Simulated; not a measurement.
Problem. Coulomb parameter of the 5f shell of the protactinium ion Pa+ in the model configuration [Rn] 5f3 7s1, as a second difference U = [E(n + 0.25) + E(n - 0.25) - 2 E(n)] / (0.25)^2 with all orbitals relaxed. "Bare": the charge of the atom changes with n. "Screened": the 7s shell takes up the change at fixed total charge, which measures U(5f,5f) + U(7s,7s) - 2 U(5f,7s). Calculated with a radial shooting solver on a logarithmic mesh with Libxc functionals: scalar-relativistic Kohn-Sham, PBE, spin-unpolarised, spherical densities, point nucleus. Estimate both.

Solution. U(bare) = 9.295 eV, U(screened by 7s) = 2.123 eV, against the Slater integral F0(5f,5f) = 14.746 eV with frozen orbitals.

Cost: 5 timed runs behind this took 0.19 to 0.2 s of wall time each (median 0.2 s), on one thread (processor not recorded).
